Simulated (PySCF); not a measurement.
**Cm⁵¹⁺: fine-structure interval**

Cm⁵¹⁺ [Kr] 4d9 [4d3/2^4 4d5/2^5, M_J = 5/2] → Cm⁵¹⁺ [Kr] 4d9 [4d3/2^3 4d5/2^6, M_J = 3/2], as a difference of total energies. Computed with PySCF 2.14 in an uncontracted even-tempered set (16 s from 7.7 bohr⁻², ratio 2.8; 14 p from 10 bohr⁻², ratio 2.8; 9 d from 10 bohr⁻², ratio 2.8; 3 f from 43 bohr⁻², ratio 3), with the two-component X2C-1e Hamiltonian. Correlated levels: [Ar] 3d10 frozen; the 90 highest virtual spinors dropped. "Screened" scales the spin-orbit matrix elements by Boettger's factors to mimic the two-electron term; Breit and QED terms are absent.

| method | fine-structure interval (cm⁻¹) |
| --- | --- |
| GHF (screened spin-orbit) | 574310 |
| GMP2 (screened spin-orbit) | 574910 |
| GHF (bare spin-orbit) | 642210 |
